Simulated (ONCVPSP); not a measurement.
# Th: one change to an ONCV potential, before and after

* Element: thorium (Th)
* Generator: ONCVPSP 4.0.1
* Type: optimised norm-conserving Vanderbilt (ONCV)
* Functional: Wu-Cohen
* Relativity: scalar-relativistic
* Frozen core: [Xe] 4f14 5d10
* Valence charge: 12
* Reference configuration: 6s2 6p6 6d2 7s1.5 7p0.5
* Partial waves: 6s+7s: rc 2.70 bohr, ncon 4, nbas 7, qcut 3.5 1/bohr, 2 projectors; 6p+7p: rc 3.50 bohr, ncon 3, nbas 7, qcut 3.3 1/bohr, 2 projectors; 6d: rc 3.05 bohr, ncon 4, nbas 7, qcut 3.3 1/bohr, 2 projectors, debl 2.6 Ha; f scattering state at 0.26 Ha: rc 3.60 bohr, ncon 4, nbas 8, qcut 3.1 1/bohr, 1 projector
* Local potential: polynomial inside 2.40 bohr (lpopt 3, dvloc0 -1 Ha)
* Core correction: polynomial model core, fcfact 0.5

In the f channel the program set the typed energies aside and used -0.164 Ha.

All-electron outer shells of the reference configuration (Wu-Cohen, scalar-relativistic, ld1.x):

| shell | level (eV) | outermost node (bohr) | outermost maximum (bohr) |
| --- | --- | --- | --- |
| 5d | -91.53 | 0.44 | 0.83 |
| 6s | -46.61 | 0.81 | 1.40 |
| 6p | -24.00 | 0.92 | 1.67 |
| 7s | -4.88 | 1.82 | 3.49 |
| 6d | -3.63 | 1.13 | 2.43 |
| 7p | -1.54 | 2.26 | 4.77 |

Change: functional PBE. In the f channel the program set the typed energies aside and used -0.164 Ha.

Cutoffs: the cutoffs (Ha) at which the residual kinetic energy of the hardest occupied pseudo-wave falls to 1 and 0.1 mHa per electron; they do not see the model core or the augmentation charge, which bear on the density cutoff. Errors are all-electron minus pseudo energies relative to the spin-unpolarised reference configuration.

**Question.** How do hardness, ghosts and transferability respond?

**Answer.** The potential gets neither clearly harder nor softer (5.4 Ha and 15 Ha → 5.4 Ha and 15 Ha); of the 4 tests that both files solve, the error grows in 3 and shrinks in 0 by more than 15 % and 0.3 meV (median size 4.0 → 4.7 meV); neither file shows a bound ghost.

```csv
quantity,base,changed
"cutoff, loose",5.4 Ha,5.4 Ha
"cutoff, tight",15 Ha,15 Ha
loose cutoff by channel,"s 5.4 Ha, p 4.0 Ha, d 4.3 Ha","s 5.4 Ha, p 4.0 Ha, d 4.3 Ha"
bound ghosts,none,none
GHOST(+) flags under 300 eV,none,none
"error for 6s2 6p6 6d2 7s2 7p0, meV [ΔE -1.65 → -1.60 eV]",-0.2,-0.2
"error for 6s2 6p6 6d2 7s1 7p0, meV [ΔE 5.29 → 5.28 eV]",-2.8,-3.3
"error for 6s2 6p6 6d2 7s0 7p0, meV [ΔE 17.47 eV]",-16,-20
"error for 6s2 6p6 6d1 7s2 7p1, meV [ΔE 0.67 eV]",-5.2,-6.2
s: phases at 2.73 bohr within 0.05 rad from the reference energy up to (Ha; the scan ends near 5),2.1,2.0
p: phases at 3.56 bohr within 0.05 rad from the reference energy up to (Ha; the scan ends near 5),2.0,2.0
d: phases at 3.10 bohr within 0.05 rad from the reference energy up to (Ha; the scan ends near 5),4.3,4.3
f: phases at 3.64 bohr within 0.05 rad from the reference energy up to (Ha; the scan ends near 5),-0.0,-0.0
"rms error of d²Exc/dni dnj with the model core, mHa",1.19,1.43
```

Base: The cutoffs count occupied waves only; projector 1 of the f channel, the hardest unoccupied one, needs 21 Ha at the loose tolerance. Changed file: The cutoffs count occupied waves only; projector 1 of the f channel, the hardest unoccupied one, needs 21 Ha at the loose tolerance.

Timing: of two timed runs behind this, the shorter took 4.6 s of wall time and the longer 4.9 s, on one thread (processor not recorded).
